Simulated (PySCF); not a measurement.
Species: C6H10BN3.
Structure used (PBE0-D3(BJ)/def2-SVP), in Å, numbered top down from 1:
```xyz
20
C6H10BN3 angstrom
N      2.0425    1.3508   -0.6723
B      2.1580    0.1001   -0.0095
N      3.4235   -0.4104    0.3986
N      0.9917   -0.7254    0.2510
C     -0.3580   -0.4189    0.2448
C     -0.8336    0.8978    0.3949
C     -2.1999    1.1627    0.3916
C     -3.1341    0.1369    0.2545
C     -2.6725   -1.1726    0.1235
C     -1.3098   -1.4477    0.1147
H      2.8380    1.9431   -0.8578
H      1.2187    1.5992   -1.2007
H      3.5121   -1.1360    1.0948
H      4.2938    0.0588    0.1970
H      1.1716   -1.7161    0.3529
H     -0.1183    1.7084    0.5381
H     -2.5384    2.1951    0.5137
H     -4.2044    0.3530    0.2567
H     -3.3837   -1.9963    0.0202
H     -0.9635   -2.4794    0.0002
```

Jobs on this species (20 atoms, 72 electrons) with PySCF (density fitting). Hardware of each: one thread, Arm Neoverse N1 (aarch64), shared host. Times come from a shared host and carry two figures at best. Peak memory is the resident size of the whole Python process, interpreter and libraries included.

```json
{"level and settings": "PBE0/pcSseg-1, IEF-PCM dimethylsulfoxide", "work": "shieldings, ring-centre shieldings", "basis functions": "220", "SCF cycles": "?", "wall time": "?", "peak memory": "?"}
{"level and settings": "PBE0-D3(BJ)/def2-SVP, grid level 1", "work": "geometry optimisation from a GFN2-xTB start shaken at random", "basis functions": "190", "SCF cycles": "101", "wall time": "7.2 min", "peak memory": "0.79 GiB"}
{"level and settings": "PBE0/pcSseg-1, IEF-PCM benzene", "work": "shieldings, ring-centre shieldings, charges and field gradients", "basis functions": "220", "SCF cycles": "13", "wall time": "67 s", "peak memory": "1.2 GiB"}
```

Problem. Fill in the missing figures.

Solution. 
- PBE0/pcSseg-1, IEF-PCM dimethylsulfoxide; shieldings, ring-centre shieldings: 62 s, 1.2 GiB, 13 SCF cycles

Problem. What do all jobs in the table cost together?

Solution. About 9.3 min; the longest takes about 77 % of that, and about 7 times as long as the shortest.
